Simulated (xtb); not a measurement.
xtb input (GFN1-xTB):

```bash
xtb mol.xyz --gfn 1 --sp --chrg -1 --uhf 0
```
mol.xyz:
```
8

C     -1.53205364     0.20257024    -0.14305090
C     -0.28429961    -0.60302195    -0.43480318
N      0.84794030    -0.05271356     0.13938803
C      1.79065501     0.38217537     0.69526916
H     -1.49562287     1.27735800    -0.43847381
H     -1.77492695     0.19674215     0.92748200
H     -2.38894340    -0.24060284    -0.66361594
H     -0.12189952    -0.75484431    -1.50559893
```

Output:

```
           -------------------------------------------------
          |                Calculation Setup                |
           -------------------------------------------------

           -------------------------------------------------
          |                 G F N 1 - x T B                 |
           -------------------------------------------------

        Reference                      10.1021/acs.jctc.7b00118
      * Hamiltonian:
        H0-scaling (s, p, d)           1.850000    2.250000    2.000000
        zeta-weighting                 0.000000
      * Dispersion:
        s8                             2.400000
        a1                             0.630000
        a2                             5.000000
        s9                             0.000000
      * Repulsion:
        kExp                           1.500000
        rExp                           1.000000
      * Coulomb:
        alpha                          2.000000
        third order                    atomic
        anisotropic                    false
      * Halogen bond correction:
        rad-scale                      1.300000
        damping                        0.440000

          ...................................................
          :                      SETUP                      :
          :.................................................:
          :  # basis functions                  24          :
          :  # atomic orbitals                  24          :
          :  # shells                           16          :
          :  # electrons                        22          :
          :  # halogen bonds                     0          :
          :  max. iterations                   250          :
          :  Hamiltonian                  GFN1-xTB          :
          :  restarted?                      false          :
          :  GBSA solvation                  false          :
          :  PC potential                    false          :
          :  electronic temp.          300.0000000     K    :
          :  accuracy                    1.0000000          :
          :  -> integral cutoff          0.2500000E+02      :
          :  -> integral neglect         0.1000000E-07      :
          :  -> SCF convergence          0.1000000E-05 Eh   :
          :  -> wf. convergence          0.2000000E-04 e    :
          :  Broyden damping             0.4000000          :
          :  net charge                         -1          :
          :  unpaired electrons                  0          :
          ...................................................

 iter      E             dE          RMSdq      gap      omega  full diag
   1    -11.8959278 -0.118959E+02  0.903E+00    4.04       0.0  T
   2    -11.9249132 -0.289854E-01  0.515E+00    3.83       1.0  T
   3    -11.9255413 -0.628128E-03  0.166E+00    3.44       1.0  T
   4    -11.9270384 -0.149708E-02  0.229E-01    3.58       1.0  T
   5    -11.9271557 -0.117291E-03  0.230E-02    3.60       1.5  T
   6    -11.9271566 -0.928236E-06  0.614E-03    3.60       5.8  T
   7    -11.9271567 -0.778011E-07  0.226E-04    3.60     156.4  T
   8    -11.9271567 -0.106557E-09  0.553E-05    3.60     639.7  T
   9    -11.9271567 -0.494005E-11  0.182E-05    3.60    1947.9  T

   *** convergence criteria satisfied after 9 iterations ***

         #    Occupation            Energy/Eh            Energy/eV
      -------------------------------------------------------------
         1        2.0000           -0.5073194             -13.8049
       ...           ...                  ...                  ...
         5        2.0000           -0.3145399              -8.5591
         6        2.0000           -0.2900329              -7.8922
         7        2.0000           -0.2744253              -7.4675
         8        2.0000           -0.2421007              -6.5879
         9        2.0000           -0.2096490              -5.7048
        10        2.0000           -0.1588336              -4.3221
        11        2.0000           -0.1000275              -2.7219 (HOMO)
        12                          0.0323058               0.8791 (LUMO)
        13                          0.0529397               1.4406
        14                          0.0760122               2.0684
        15                          0.1258351               3.4241
        16                          0.1330284               3.6199
       ...                                ...                  ...
        24                          1.2414926              33.7827
      -------------------------------------------------------------
                  HL-Gap            0.1323333 Eh            3.6010 eV
             Fermi-level           -0.0338609 Eh           -0.9214 eV

 SCC (total)                   0 d,  0 h,  0 min,  0.008 sec
 SCC setup                      ...        0 min,  0.000 sec (  2.155%)
 Dispersion                     ...        0 min,  0.000 sec (  1.173%)
 classical contributions        ...        0 min,  0.000 sec (  0.465%)
 integral evaluation            ...        0 min,  0.002 sec ( 24.905%)
 iterations                     ...        0 min,  0.003 sec ( 30.693%)
 molecular gradient             ...        0 min,  0.003 sec ( 37.529%)
 printout                       ...        0 min,  0.000 sec (  2.862%)

         :::::::::::::::::::::::::::::::::::::::::::::::::::::
         ::                     SUMMARY                     ::
         :::::::::::::::::::::::::::::::::::::::::::::::::::::
         :: total energy             -11.758790769037 Eh    ::
         :: gradient norm              0.024329782245 Eh/a0 ::
         :: HOMO-LUMO gap              3.600973338155 eV    ::
         ::.................................................::
         :: SCC energy               -11.927156658852 Eh    ::
         :: -> electrostatic           0.129699749394 Eh    ::
         :: repulsion energy           0.170490035377 Eh    ::
         :: dispersion energy         -0.002124145563 Eh    ::
         :: halogen bond corr.         0.000000000000 Eh    ::
         :: add. restraining           0.000000000000 Eh    ::
         :: total charge              -1.000000000000 e     ::
         :::::::::::::::::::::::::::::::::::::::::::::::::::::

           -------------------------------------------------
          |                Property Printout                |
           -------------------------------------------------

    * Orbital Energies and Occupations

         #    Occupation            Energy/Eh            Energy/eV
      -------------------------------------------------------------
         1        2.0000           -0.5073194             -13.8049
         2        2.0000           -0.4226529             -11.5010
         3        2.0000           -0.3699564             -10.0670
         4        2.0000           -0.3281793              -8.9302
         5        2.0000           -0.3145399              -8.5591
         6        2.0000           -0.2900329              -7.8922
         7        2.0000           -0.2744253              -7.4675
         8        2.0000           -0.2421007              -6.5879
         9        2.0000           -0.2096490              -5.7048
        10        2.0000           -0.1588336              -4.3221
        11        2.0000           -0.1000275              -2.7219 (HOMO)
        12                          0.0323058               0.8791 (LUMO)
        13                          0.0529397               1.4406
        14                          0.0760122               2.0684
        15                          0.1258351               3.4241
        16                          0.1330284               3.6199
        17                          0.1563028               4.2532
Note: The following floating-point exceptions are signalling: IEEE_DENORMAL
normal termination of xtb
        18                          0.3849340              10.4746
        19                          0.4066401              11.0652
        20                          0.4305850              11.7168
        21                          0.5147046              14.0058
        22                          0.5912731              16.0894
       ...                                ...                  ...
        24                          1.2414926              33.7827
      -------------------------------------------------------------
                  HL-Gap            0.1323333 Eh            3.6010 eV
             Fermi-level           -0.0338609 Eh           -0.9214 eV

  Mulliken/CM5 charges         n(s)   n(p)   n(d)
     1C    -0.04149 -0.17820   0.995  3.046  0.000
     2C    -0.28132 -0.27109   1.059  3.223  0.000
     3N    -0.09161 -0.29592   1.471  3.621  0.000
     4C    -0.41357 -0.30228   1.565  2.849  0.000
     5H    -0.03920  0.01103   1.039  0.000  0.000
     6H    -0.03569  0.01705   1.036  0.000  0.000
     7H    -0.04739  0.00373   1.047  0.000  0.000
     8H    -0.04974  0.01567   1.050  0.000  0.000

Wiberg/Mayer (AO) data.
largest (>0.10) Wiberg bond orders for each atom

 ---------------------------------------------------------------------------
     #   Z sym  total        # sym  WBO       # sym  WBO       # sym  WBO
 ---------------------------------------------------------------------------
     1   6 C    3.980 --     2 C    0.996     7 H    0.990     6 H    0.987
                             5 H    0.974
     2   6 C    3.348 --     3 N    1.070     1 C    0.996     8 H    0.975
                             4 C    0.255
     3   7 N    3.628 --     4 C    2.537     2 C    1.070
     4   6 C    2.870 --     3 N    2.537     2 C    0.255
     5   1 H    1.012 --     1 C    0.974
     6   1 H    1.035 --     1 C    0.987
     7   1 H    1.031 --     1 C    0.990
     8   1 H    1.021 --     2 C    0.975
 ---------------------------------------------------------------------------

Topologies differ in total number of bonds
Writing topology from bond orders to xtbtopo.mol

 dipole moment from electron density (au)
     X       Y       Z
  -1.4010   0.2708  -0.6047  total (Debye):    3.939

           -------------------------------------------------
          | TOTAL ENERGY              -11.758790769037 Eh   |
          | GRADIENT NORM               0.024329782245 Eh/α |
          | HOMO-LUMO GAP               3.600973338155 eV   |
           -------------------------------------------------

------------------------------------------------------------------------
------------------------------------------------------------------------
 total:
 SCF:
```
